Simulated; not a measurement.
Results of a calculation; reference values are marked as such.
Q: All-electron atom: Sg3+ in [Rn] 5f14 6d3. Level of theory: scalar-relativistic Kohn-Sham, PBEsol, spin-unpolarised, spherical densities, finite nucleus; Fermi nuclear charge, rms radius 5.97 fm (estimated from 0.836 A^(1/3) + 0.57 fm) (a radial shooting solver on a logarithmic mesh with Libxc functionals). Some entries of the table are withheld. Estimate them.

| orbital | occ. | eigenvalue (eV) | <r> (bohr) |
|---|---|---|---|
| 1s | 2 | -165677.6 | 0.01087 |
| 2s | 2 | -32862.90 | 0.04560 |
| 2p | 6 | -25627.28 | 0.04466 |
| 3s | 2 | (1) | 0.1184 |
| 3p | 6 | -6735.177 | 0.1263 |
| 3d | 10 | -5407.648 | 0.1159 |
| 4s | 2 | -2415.215 | 0.2531 |
| 4p | 6 | -1782.972 | 0.2797 |
| 4d | 10 | -1277.198 | 0.2887 |
| 4f | 14 | -785.9734 | 0.2762 |
| 5s | 2 | -606.8348 | 0.5058 |
| 5p | 6 | -399.9417 | 0.5793 |
| 5d | 10 | -221.2078 | 0.6616 |
| 6s | 2 | -118.5982 | (2) |
| 6p | 6 | -68.0685 | 1.357 |
| 5f | 14 | -57.7032 | 0.8601 |
| 6d | 3 | -29.1482 | 1.971 |

A: 
(1) 3s eigenvalue (eV): -8683.546
(2) 6s <r> (bohr): 1.079

The run behind this needed 0.2 s of wall time on one thread (processor not recorded).
